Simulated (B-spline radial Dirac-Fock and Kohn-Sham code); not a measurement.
# Run log: Pu

ΔSCF core binding energies without Breit or QED terms, calculated with a radial atomic solver.

Input (task.json):

```json
{"items": [{"Z": 94, "q": 0, "cfg": [[1, 0, 2], [2, 0, 2], [2, 1, 6], [3, 0, 2], [3, 1, 6], [3, 2, 10], [4, 0, 2], [4, 1, 6], [4, 2, 10], [4, 3, 14], [5, 0, 2], [5, 1, 6], [5, 2, 10], [5, 3, 6], [6, 0, 2], [6, 1, 6], [7, 0, 2]], "A": 244, "rrms": 5.8948, "do": "settings", "holes": ["K", "L3", "M5"],
  "settings": [{"rel": "dirac", "method": "hf", "nuc": "fermi", "radius_factor": 1.0, "rmax": 45.0, "h": 0.3, "order": 8, "points": 10, "c_factor": 1.0, "maxit": 60, "damp": 0.5, "ndamp": 3, "tol": 1e-08}]}]}
```

Command: `python xray2_run.py task.json out`

Ground-state iterations:

```
iter   energy (Ha)        error
   1   -29643.19048399  4.00e+00
   2   -29650.42219879  5.17e-01
   3   -29655.28312092  1.48e-01
   4   -29655.75959444  6.32e-02
   5   -29655.84611763  2.27e-02
   6   -29655.85646238  7.70e-03
   7   -29655.85787551  3.49e-03
   8   -29655.85845450  1.94e-03
   9   -29655.85859287  2.03e-04
  10   -29655.85859576  4.31e-05
  11   -29655.85859592  1.20e-05
  12   -29655.85859593  7.74e-07
```

The ground state converged in 12 iterations, with total energy -29655.85860 Ha, virial ratio 1.80880 and highest orbital energy -5.14 eV. ΔSCF binding energies: K (1s) 122578.1 eV, L3 (2p3/2) 18121.4 eV, M5 (3d5/2) 3787.9 eV.
